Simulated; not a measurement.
Reactions of `O=C(O)CS`.

Gas-phase electronic energies from the program, PBE0-D4/def2-TZVP geometries. CBS: MP2 limit from def2 TZ/QZ plus the TZ coupled-cluster correction, frozen cores. This one scheme is used for every species. def2 core potentials past Kr. For Sn, Te outer-core shells are correlated without core-valence functions, which leaves a few kJ/mol of doubt a bond. Each species was taken in one conformer, which may not be the lowest.

Problem. Order these by ΔE at CCSD(T)/CBS, lowest first. (Estimate.)
A. `O=C(O)CS` + H₂Te → `O=C(O)[TeH]` + CH₃SH
B. `O=C(O)CS` + `[OH][SnH3]` → `SC[O][SnH3]` + `O=CO`
C. `O=C(O)CS` + `C=C` → `C=CCC(=O)O` + H₂S
D. `O=C(O)CS` + H₂ → `CC(=O)O` + H₂S

Solution. D (-19.5 kcal/mol), C (-6.8 kcal/mol), A (+0.6 kcal/mol), B (+11.7 kcal/mol).

Largest T1 diagnostic: 0.016, for `O=CO`.

Wall times of runs on species here: PBE0-D4/def2-TZVP vibrational analysis (11 runs), 0.15 s to 2.9 min each. They ran on 2 to 4 threads of various AMD EPYC, Arm Neoverse and Intel Xeon processors (where recorded). Some shared hosts; development build.
